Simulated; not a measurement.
Values are calculated unless marked as measured or tabulated.
Coulomb parameter of the 5f shell of neutral californium in the model configuration [Rn] 5f9 7s2 7p1, as a second difference U = [E(n + 0.25) + E(n - 0.25) - 2 E(n)] / (0.25)^2 with all orbitals relaxed. "Bare": the charge of the atom changes with n. "Screened": the 7p shell takes up the change at fixed total charge, which measures U(5f,5f) + U(7p,7p) - 2 U(5f,7p). Code: a radial shooting solver on a logarithmic mesh with Libxc functionals. Model: Dirac Kohn-Sham, PBEsol, spin-unpolarised, spherical densities, finite nucleus; open shells are shared between the two j in proportion to 2j + 1; Fermi nuclear charge, rms radius 5.84 fm (estimated from 0.836 A^(1/3) + 0.57 fm).

start: configuration [Rn] 5f9 7s2 7p1; E - E(n) (eV) 0.000
bare +0.25: configuration [Rn] 5f9.25 7s2 7p1; E - E(n) (eV) -2.332
bare -0.25: configuration [Rn] 5f8.75 7s2 7p1; E - E(n) (eV) 3.057
screened +0.25: configuration [Rn] 5f9.25 7s2 7p0.75; E - E(n) (eV) -1.995
screened -0.25: configuration [Rn] 5f8.75 7s2 7p1.25; E - E(n) (eV) 2.370

U(bare) = 11.596 eV, U(screened by 7p) = 6.008 eV, against the Slater integral F0(5f,5f) = 21.454 eV with frozen orbitals. The step up makes a negative ion, whose loosely bound charge lowers the bare value.

Timing: 5 timed runs behind this took 0.2 to 0.21 s of wall time each (median 0.2 s), on one thread (processor not recorded).
